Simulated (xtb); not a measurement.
ClK (SMILES [Cl][K]), singlet, geometry from GFN2-xTB (such geometries of metal compounds can be far from the true shape).

xtb was given this input:
```
$ xtb mol.xyz --gfn 1 --json

# file mol.xyz
2

K     -0.00000000    -0.00000000    -1.21784993
Cl     0.00000000     0.00000000     1.36112639
```

Problem. What total energy does GFN1-xTB (xtb) give?

Solution. -4.6321 Eh

Problem. What is the computed HOMO-LUMO gap (GFN1-xTB)?

Solution. 5.34 eV

Problem. Give the Mulliken partial charges in atom order at the level GFN1-xTB.

Solution. K1 0.70, Cl2 -0.70

Problem. What dipole moment does GFN1-xTB give?

Solution. 10.77 D
